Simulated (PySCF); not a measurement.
Isomers of C2H8B2. Level of theory: PySCF, PBE0-D3(BJ)/def2-SVP geometry optimisation, gas phase. Energies are electronic, without zero-point or thermal terms, for one conformer each. No frequencies were run at this level. Point groups hold within 0.08 Å.

Question: Rank from lowest to highest electronic energy at this level (kJ/mol).
A. `[BH2:1][BH:2][CH2:3][CH3:4]` with B1–B2–C3–C4 0°
B. `BB(C)C`
C. `[BH2:1][CH2:2][BH:3][CH3:4]` with H–B1–C2–B3 89° and -88°, B1–C2–B3–C4 -92°

Answer: C (0.0), B (31.0), A (82.0).

| SMILES | E (Eh) | E rel (kJ/mol) | dipole (D) | point group | A, B, C (MHz) |
| --- | --- | --- | --- | --- | --- |
| BCBC | -130.43372 | 0.0 | 0.94 | C1 | 15954, 4319, 4012 |
| BB(C)C | -130.42190 | 31.0 | 0.80 | near Cs | 7471, 7121, 3943 |
| BBCC | -130.40247 | 82.0 | 0.78 | Cs | 13430, 4695, 3748 |

Q: How do the relative energies change in single points at WP04/pcSseg-2 (no added dispersion term) on the same geometries?

A: 
```csv
SMILES,PBE0-D3(BJ)/def2-SVP (kJ/mol),WP04/pcSseg-2 (kJ/mol),shift
BCBC,0.0,0.0,0.0
BB(C)C,31.0,30.3,-0.7
BBCC,82.0,85.2,+3.2
```

Each column counts from its own lowest isomer. The order is unchanged; the largest shift is 3.2 kJ/mol.

Wall time of the runs with 12 atoms in the input: PBE0-D3(BJ)/def2-SVP geometry optimisation (3 runs), 8.5 to 16 s each; WP04/pcSseg-2 NMR shielding (3 runs), 18 to 26 s each. They ran on one thread of Arm Neoverse V1 (where recorded). The times give a sense of scale, and aren't a controlled comparison. Some hosts were shared, so the times are rough.
